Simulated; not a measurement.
Isolated molecules relaxed with PBE0-D4/def2-TZVP; ΔE leaves out vibrations. CBS: MP2 limit from def2 TZ/QZ plus the TZ coupled-cluster correction, frozen cores. DFT in def2-TZVPP. For Ge outer-core shells are correlated without core-valence functions, which leaves a few kJ/mol of doubt a bond. Scalar relativity is left out up to krypton. One conformer a species, not always the lowest.

`[SiH3][SiH2][S][GeH3]` + ethanol → `CC[O][GeH3]` + `[SiH3][SiH2]S`  (ligand exchange at a Ge–S bond)

`[SiH3][SiH2][S][GeH3]`:

```xyz
12

Si   -0.402   -1.529   -1.388
Si    0.666    0.534   -1.096
S     1.676    0.645    0.788
Ge   -0.084    0.932    2.121
H    -1.082   -1.581   -2.711
H     0.602   -2.622   -1.314
H    -1.420   -1.738   -0.324
H    -0.315    1.649   -1.217
H     1.721    0.712   -2.129
H     0.499    1.112    3.527
H    -0.859    2.183    1.678
H    -1.001   -0.298    2.066
```

`CCO`:

Z-matrix (Å, degrees):
```
C
C 1 1.513
H 1 1.092 2 110.6
H 1 1.093 2 110.8 3 120.4
H 1 1.095 2 111.1 3 -120.1
O 2 1.413 1 112.9 3 56.8
H 2 1.099 1 110.2 3 -178.8
H 2 1.093 1 110.3 3 -60.9
H 6 0.961 2 108.2 1 58.8
```

`CC[O][GeH3]`:

Cartesian coordinates in Å:
```
C -1.736 0.625 0.640
C -0.273 0.264 0.564
O 0.004 -0.264 -0.715
Ge 1.674 -0.765 -1.068
H -2.355 -0.258 0.470
H -1.979 1.037 1.623
H -1.984 1.369 -0.119
H -0.027 -0.471 1.347
H 0.343 1.156 0.756
H 2.607 0.453 -0.918
H 1.635 -1.283 -2.508
H 2.091 -1.864 -0.071
```

`[SiH3][SiH2]S`:

Z-matrix (Å, degrees):
```
Si
Si 1 2.338
H 1 1.487 2 109.5
H 1 1.486 2 110.0 3 119.9
H 1 1.486 2 110.0 3 -119.8
S 2 2.143 1 106.2 3 -179.6
H 2 1.488 1 110.6 3 60.1
H 2 1.488 1 110.6 3 -59.3
H 6 1.344 2 95.4 1 -179.6
```

CCSD(T)/CBS gives +29.6 kJ/mol.

(1) Another level gave +27.8 kJ/mol. Which?
A. MP2/def2-TZVPP
B. PBE0/def2-TZVPP
C. HF/def2-TZVPP
D. SCS-MP2/def2-TZVPP

Largest T1 diagnostic among the species: 0.012.

Answers

(1) A. MP2/def2-TZVPP 27.8, SCS-MP2/def2-TZVPP 21.9, PBE0 33.8, HF/def2-TZVPP 16.1 kJ/mol.

In def2-TZVPP, CCSD(T) changes the Hartree–Fock value by +8.9 kJ/mol (the triples alone add +1.7 kJ/mol) and MP2 changes it by +11.6 kJ/mol. The D4 term adds +6.2 kJ/mol with B3LYP and +3.5 kJ/mol with PBE0; it sums over pairs of atoms, weighted by their polarisabilities, and B3LYP, whose exchange is more repulsive, gets the larger term.

B3LYP here is the variant with VWN-RPA as its local correlation; programs differ in this.

CCSD(T)/CBS has its own doubt, a few kJ/mol and more with outer-core shells, so smaller differences from it don't rank the levels.

Wall-clock times of runs on species here (9 to 12 atoms): PBE0-D4/def2-TZVPP single point (4 runs), 2.2 to 5.5 s each; PBE0-D4/def2-TZVP relaxation (4 runs), 14 to 32 s each; PBE0-D4/def2-TZVP vibrational analysis (3 runs), 63 s to 2.9 min each; CCSD(T)/def2-TZVPP single point (4 runs), 30 s to 5 min each. They ran on 2 to 4 threads of Arm Neoverse V1 or Arm Neoverse V2 (where recorded). Some hosts were shared, so the times are rough. The program was a development build.
